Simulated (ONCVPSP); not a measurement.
# Mo: excitation energies, all-electron against ONCV

| Quantity | Value |
| --- | --- |
| Element | Mo |
| Generator | ONCVPSP 4.0.1 |
| Type | optimised norm-conserving Vanderbilt (ONCV) |
| Functional | revPBE |
| Relativity | scalar-relativistic |
| Frozen core | [Ar] 3d10 |
| Valence charge | 14 |
| Reference configuration | 4s2 4p6 4d5 5s0.75 5p0.25 |
| Partial waves | 4s+5s: rc 1.80 bohr, ncon 4, nbas 8, qcut 5.6 1/bohr, 2 projectors; 4p+5p: rc 2.30 bohr, ncon 4, nbas 8, qcut 6.6 1/bohr, 2 projectors; 4d: rc 1.50 bohr, ncon 4, nbas 9, qcut 6 1/bohr, 2 projectors, debl 2.3 Ha |
| Local potential | polynomial inside 1.05 bohr (lpopt 4, dvloc0 0 Ha) |
| Core correction | Teter function, fcfact 5.5, rcfact 1.05 |

Energies are relative to the spin-unpolarised reference configuration 4s2 4p6 4d5 5s0.75 5p0.25; without spin polarisation the order of configurations can differ from experiment. Not all tests gave a result: 1 of 4 tests not solved or not reliable.

| valence configuration | charge | ΔE all-electron (eV) | error AE − PS (meV) |
| --- | --- | --- | --- |
| 4s2 4p6 4d5 5s1 5p0 | 0 | -0.755 | +0.1 |
| 4s2 4p6 4d5 5s0 5p0 | +1 | 6.019 | -2.2 |
| 4s2 4p6 4d6 5s0 5p0 | 0 | -0.025 | -4.2 |

Timing: the ONCVPSP run behind this took 4.5 s (wall time) on one thread (processor not recorded).
